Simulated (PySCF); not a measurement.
The PySCF input:
```python
from pyscf import gto, scf, dft

mol = gto.M(
    atom='''
F     1.102200   -1.199300    0.674800
C     0.779900   -0.121000   -0.054700
F     1.418900    0.937000    0.466100
C    -0.748200    0.111400    0.004700
F    -1.192800    0.297900    1.238800
F    -1.077500    1.181400   -0.720600
F    -1.391400   -0.935900   -0.513700
H     1.108800   -0.271500   -1.095500
''',
    basis='6-31g**',
    charge=0,
    spin=2,
    verbose=4,
)

mf = dft.UKS(mol)
mf.xc = 'b3lyp'
mf = mf.density_fit(auxbasis='def2-universal-jkfit')
mf.kernel()
mf.analyze()
```

Q: Give the number of basis functions at the level DF-B3LYP/6-31G** (PySCF).

A: 103

Q: Estimate the total energy that DF-B3LYP/6-31G** returns for this input.

A: -575.6438 Eh

Q: Predict the nuclear repulsion energy from DF-B3LYP/6-31G**.

A: 359.1602 Eh

Q: What dipole moment does DF-B3LYP/6-31G** give?

A: 1.26 D

Q: What is the computed HOMO energy (DF-B3LYP/6-31G**)?

A: -0.02 eV

Q: Predict the <S^2> from DF-B3LYP/6-31G**.

A: 2.003

These values belong to a triplet (`spin=2`), an excited state of pentafluoroethane, whose ground state is a closed-shell singlet. The SCF solution isn't shown to be the lowest triplet.

Q: Roughly what does it cost on one core?

A: around 18 core-seconds (rough).
